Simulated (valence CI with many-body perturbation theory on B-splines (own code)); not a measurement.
## Og68+: key properties

Method: relativistic CI+MBPT: four valence electrons over a frozen Dirac-Fock core [Kr] 4d10, radial functions for each j: 7 s, 7 p, 7 d, 7 f, 4 g, 2 h, with the one-electron correlation potential Σ1, the two-electron term Σ2, the three-electron term Σ3, Breit, model QED; selected CI, second order for the rest, scaled by the run's own slope (own B-spline code, finite nucleus).

The last digits are not significant, and no measured levels were compared; by estimate large intervals hold to a few tenths of a per cent, small ones and those within an open d or f shell to about a per cent. The list stops below the first excitations out of the core. The start configuration was taken from a lighter ion of the sequence.

Levels are named by their leading jj configuration (3d3/2^4 stands for four electrons in 3d with j = 3/2), which in mixed levels can hold well under half, so a name can repeat and another be missing.

Rates and lifetimes use the calculated energies. Strong lines usually hold to 10 to 20 %, long lifetimes can be off by a factor of two.

Q: What is the ground level?

A: (4f5/2^4) J=4, composition 41 % 4f⁴ ³H + 30 % 4f⁴ ⁵I + 12 % 4f⁴ ¹G, g = 0.805.

Q: How well does LS coupling describe the low levels?

A: Among the lowest 20 levels the leading LS term, summed over configurations, holds 39 % on average. For single configurations the figures are 39 % in LS and 98 % in jj coupling. Terms mix most in the J = 5 level at 68.59 eV, where the leading one holds 25 %.

Q: What is the ionisation energy?

A: 4800.8 eV.

Q: Name the longest-lived excited levels whose lifetime is computed, and their main decay.

A: (4f5/2^4) J=2 at 7.90 eV lives 20.5 s, mostly by E2 to (4f5/2^4) J=4; (4f5/2^3 4f7/2) J=8 at 61.53 eV lives 4.70 s, mostly by M1 to (4f5/2^3 4f7/2) J=7; (4f5/2^3 4f7/2) J=7 at 61.12 eV lives 796 ms, mostly by M1 to (4f5/2^3 4f7/2) J=6.

The calculation behind this took 82 s of wall time on one thread of Intel Xeon at 2.3 GHz. The host was shared with other jobs, which can slow a run.
